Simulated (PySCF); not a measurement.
**Worked example: chemical shift, span and skew from a shielding tensor**

Ga(H)2(Me)(HOMe) (C2H9GaO), SMILES OC.[CH3][GaH2] (of its parts, which are bonded in the computed structure), neutral, multiplicity 1. Atoms are numbered in the order given.

```xyz
13

Ga     0.7130     0.1610     0.3132
H      1.0876    -1.3570     0.5981
H      1.7287     1.0074    -0.5624
C     -0.5474     1.0742     1.5334
H     -0.0260     1.3678     2.4593
H     -1.3858     0.4236     1.8293
H     -0.9583     1.9895     1.0807
C     -1.5093    -1.3231    -1.2745
O     -0.6069    -0.2319    -1.3499
H     -2.1960    -1.3176    -2.1349
H     -2.0942    -1.1903    -0.3557
H     -0.9789    -2.2871    -1.2182
H     -0.0842    -0.2790    -2.1594
```
Charge 0, spin multiplicity 1.

The structure is a stationary point at PBE0-D3(BJ)/def2-SVP. The structure was generated by enumeration; whether it is a known compound was not checked.

GIAO shieldings from PBE/pcSseg-1 run with PySCF, non-relativistic, no solvent. The symmetric part of the tensor of C8 has the principal values 89.1, 102.8, 179.4 ppm. The same nucleus in TMS has σ = 182.0 ppm at this level (PySCF, at its B3LYP-D3(BJ)/def2-TZVP geometry).

Problem. Work out the isotropic shielding, the ¹³C shift against TMS, the span and the skew.

Solution. 
σ(iso) = (σ11 + σ22 + σ33)/3 = 123.8 ppm. δ = σ(ref) − σ(iso) = 182.0 − (123.8) = 58.2 ppm.
Span Ω = σ33 − σ11 = 90.3 ppm. Skew κ = 3(σ(iso) − σ22)/Ω = 0.70. Tumbling in solution averages the tensor to δ; in a static solid the shielding alone would spread this spin-1/2 line over Ω.
